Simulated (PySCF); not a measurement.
Method: PySCF with TPSSh-D3(BJ)/def2-TZVP // r2SCAN-D4/def2-SVP. Gas-phase values, no solvent. One relaxed conformer stands for a flexible species; it need not be the lowest. 

Reference species: [W(NH2)5(CH3)] (neutral, multiplicity 1).

charge on the central atom (Mulliken): 1.38 e
mean distance from the central atom to its bonded neighbours: 2.036 Å
coordination number: 6

Changed species: [W(NH2)6] (0 of 6 NH2 replaced by CH3; the reference has 1 of 6 NH2 replaced by CH3).

Q: Give the shifts of the charge on the central atom (Mulliken), mean distance from the central atom to its bonded neighbours and coordination number.

A: the charge on the central atom (Mulliken) falls by 0.18 e, to 1.20 e; the mean distance from the central atom to its bonded neighbours decreases by 0.025 Å, to 2.011 Å; the coordination number is nearly the same.
